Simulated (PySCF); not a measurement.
A side-by-side comparison of computed properties.

First species: C7H11NOSi.
Atom-mapped SMILES: `[CH2:1]=[C:2]([C:3]#[C:4][SiH2:5][CH3:6])[NH:7][C:8]([CH3:9])=[O:10]` (hydrogens: H11, H12 on C1; H13, H14 on Si5; H15, H16, H17 on C6; H18 on N7; H19, H20, H21 on C9)

Geometry (GFN2-xTB, Å), atoms numbered from 1 in this order:
```xyz
21
C7H11NOSi angstrom
C      1.1182   -1.1772   -1.7532
C      0.8727   -0.4113   -0.6877
C     -0.4513   -0.1773   -0.2278
C     -1.5642    0.0441    0.1902
Si    -3.2906    0.3448    0.7843
C     -4.4834   -0.5898   -0.3552
N      1.8463    0.2393    0.0897
C      3.2007    0.2234   -0.0759
C      3.9150    1.0536    0.9731
O      3.7761   -0.3777   -0.9521
H      0.3032   -1.6336   -2.2854
H      2.1179   -1.3543   -2.1001
H     -3.3867   -0.1501    2.1642
H     -3.5409    1.7914    0.7327
H     -4.2831   -1.6576   -0.3450
H     -4.3951   -0.2490   -1.3830
H     -5.5150   -0.4443   -0.0465
H      1.4767    0.7782    0.8603
H      3.5895    2.0905    0.9184
H      4.9850    1.0049    0.7944
H      3.7000    0.6689    1.9680
```

Second species: C₈H₁₁NSi.
SMILES with atom numbers: `[N:1]#[C:2][CH2:3][C:4]1=[CH:5][SiH2:6][C@H:7]2[CH2:8][C@@H:9]1[CH2:10]2` (hydrogens: H11, H12 on C3; H13 on C5; H14, H15 on Si6; H16 on C7; H17, H18 on C8; H19 on C9; H20, H21 on C10)

Levels: PBE0/pcSseg-1 for HOMO energy, LUMO energy and HOMO–LUMO gap. Geometries: GFN2-xTB. Each structure is a single optimised conformer of the isolated species, non-relativistic unless stated. Electronic properties by PySCF.

The conformers computed, where there is a choice (atom-mapped SMILES and torsion angles):
- `[CH2:1]=[C:2]([C:3]#[C:4][SiH2:5][CH3:6])[NH:7][C:8]([CH3:9])=[O:10]`: C1–C2–N7–C8 0°, C2–N7–C8–C9 180°

The conformers of `N#CCC1=C[SiH2][C@H]2C[C@@H]1C2` aren't listed.

Values for the first species:

| Property | Result |
| --- | --- |
| HOMO energy | -6.70 eV |
| LUMO energy | -1.07 eV |
| HOMO–LUMO gap | 5.63 eV |

(1) Estimate the same properties for the second species, and the change in each.

## Answers

(1) 
```json
{"property": "HOMO energy", "first": "-6.70 eV", "second": "-7.62 eV", "second less first": "-0.92 eV"}
{"property": "LUMO energy", "first": "-1.07 eV", "second": "-0.66 eV", "second less first": "+0.41 eV"}
{"property": "HOMO–LUMO gap", "first": "5.63 eV", "second": "6.96 eV", "second less first": "+1.33 eV"}
```

Cost: of two timed runs behind this (PBE0/pcSseg-1 NMR shielding; inputs of 21 atoms), the shorter needed 63 s of wall time and the longer 90 s, on one thread of Arm Neoverse N1 or Arm Neoverse V2. The hosts were shared, so the times are rough.
